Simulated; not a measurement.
Reactions of `C[SiH](O)O[SiH](O)Cl`.

Isolated molecules relaxed with PBE0-D4/def2-TZVP; ΔE leaves out vibrations. CCSD(T)/CBS is the MP2 limit (def2-TZVPP, def2-QZVPP) plus CCSD(T) − MP2 in def2-TZVPP, frozen cores. This one scheme is used for every species. For Ga outer-core shells are correlated without core-valence functions, which leaves a few kJ/mol of doubt a bond. Scalar relativity is left out up to krypton. One conformer a species, not always the lowest.

Question: Order these by ΔE at CCSD(T)/CBS, lowest first. (Best estimate.)
A. `C[Si@@H](O)O[Si@H](O)Cl` + CH₃OH → `CO[SiH](O)Cl` + `C[SiH](O)O`
B. `C[Si@@H](O)O[Si@H](O)Cl` → `CO[Si@@H](O)[Si@@H](O)Cl`
C. `C[Si@@H](O)O[Si@H](O)Cl` + H₂ → `C[SiH](O)O[SiH2]O` + HCl
D. `C[Si@@H](O)O[Si@H](O)Cl` → `CO[SiH](O)Cl` + `O[SiH]`
E. `C[Si@@H](O)O[Si@H](O)Cl` + `CO[SiH2]Cl` → `CO[SiH](C)O` + `O[SiH](Cl)O[SiH2]Cl`
F. `C[Si@@H](O)O[Si@H](O)Cl` + `[CH3][GaH2]` → `C[SiH](O)[GaH2]` + `CO[SiH](O)Cl`

Answer: E (+8.6 kJ/mol), A (+21.5 kJ/mol), C (+99.5 kJ/mol), F (+230.9 kJ/mol), B (+268.9 kJ/mol), D (+427.8 kJ/mol).

Largest T1 diagnostic: 0.016, for `O[SiH]`.

Wall times of runs on species here: PBE0-D4/def2-TZVP vibrational analysis (8 runs), 0.15 s to 4.6 min each. They ran on 2 to 4 threads of Arm Neoverse V1 or Arm Neoverse V2 (where recorded). Some shared hosts; development build.
